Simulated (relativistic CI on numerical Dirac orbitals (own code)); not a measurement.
**One change at a time: Db⁸¹⁺**

Base calculation: Dirac-Coulomb-Breit CI, separate exchange-only KLI orbitals for each configuration, model QED (radiative potential, 1s self-energy scaled to tabulated hydrogen-like ionisation energies), unscaled Slater integrals.

Configurations in the expansion (outside the closed core [Ne]): 3s2.3p6.3d6, 3s2.3p5.3d7, 3s2.3p4.3d8, 3s.3p6.3d7, 3p6.3d8, 3s.3p5.3d8, 3s2.3p6.3d5.4s, 3s2.3p6.3d5.4p, 3s2.3p4.3d7.4s, 3s2.3p6.3d5.4d, 3s2.3p5.3d6.4s, 3s2.3p6.3d5.4f, 3s2.3p4.3d7.4p, 3s2.3p6.3d4.4s2, 3s2.3p4.3d7.4d, 3s2.3p5.3d6.4p, 3s.3p5.3d7.4s, 3s2.3p6.3d4.4s.4p, 3s2.3p6.3d5.5s, 3s2.3p5.3d5.4s2, 3s.3p6.3d6.4s, 3s2.3p6.3d5.5p, 3p6.3d7.4s, 3s2.3p6.3d5.5f, 3s.3p6.3d6.4p, 3p6.3d7.4p, 3s.3p6.3d5.4s2, 3s2.3p6.3d5.6s, 3p6.3d6.4s2. Levels of other configurations are missing.

Variants: (1) Breit term removed. Shifts of the energy above 3s2.3p6.3d6 3F_4, in eV, for the lowest level and the first level of each name with at least 55 % of one term (blank where a level changes its place among those of its configuration and J or its character, or is not in the variant):

```csv
Level,Base,Δ(1)
3s2.3p6.3d6 3F_4,0.00,0.00
3s2.3p6.3d6 3P_0,48.20,-5.47
3s2.3p6.3d6 3H_6,363.78,+12.55
3s2.3p6.3d6 3G_5,365.31,+9.70
3s2.3p6.3d6 3F_3,407.57,+4.58
3s2.3p6.3d6 3P_1,408.23,+1.63
3s2.3p6.3d6 5D_2,718.23,+8.97
3s2.3p6.3d6 5D_0,722.17,+7.60
3s2.3p6.3d6 3H_5,729.94,+15.76
3s2.3p6.3d6 1I_6,732.70,+19.28
3s2.3p6.3d6 1S_0,835.87,+6.02
3s2.3p5.3d7 3P°_0,894.00,+6.61
3s2.3p5.3d7 3F°_4,919.29,+7.44
3s2.3p5.3d7 5G°_5,1239.98,+16.53
3s2.3p5.3d7 3I°_7,1265.92,+23.21
```

At this charge energies of transitions that change n are usually good to better than 1 %, and those within a shell (Δn = 0) to a few per cent.

Ionisation energy from the two ground configurations alone: base 11243.1 eV; Breit term removed 11250.9 eV. The NIST ASD value (theoretical) is 11240 eV.

LS names give the leading component of a level, which can be under half, so a name can repeat, a term be missing and a line seem to break the LS rules.

Of two timed runs behind this, the shorter needed 8.4 s of wall time and the longer 11 s, on one thread (processor not recorded).
